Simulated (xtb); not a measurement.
MoO₃, triplet, from a rough starting geometry (GFN-xTB shapes and energies of metal compounds can be far from the true ones) (the triplet is an excited state: d⁰ Mo(VI) has a closed-shell singlet ground state).

Input for xtb:
```
$ xtb mol.xyz --gfn 2 --uhf 2 --opt vtight --json

# file mol.xyz
4

Mo    -0.01788582     0.00018911    -0.00895537
O     -1.14080158    -1.17328714    -0.10818006
O     -0.11224807     1.32250432    -0.98703117
O      1.22866129    -0.10016558     1.08753482
```

Question: Estimate the dipole moment that GFN2-xTB (xtb 6.7.1) returns for this input.

Answer: Close to zero. The run prints 0.05 D, but the optimised molecule is almost planar with three equal Mo–O bonds, and in the exactly planar, threefold shape the dipole vanishes by symmetry. The rest comes from a slight leftover pyramidal distortion.

Question: Give the total energy at the end of the optimisation at the level GFN2-xTB.

Answer: -14.1857 Eh
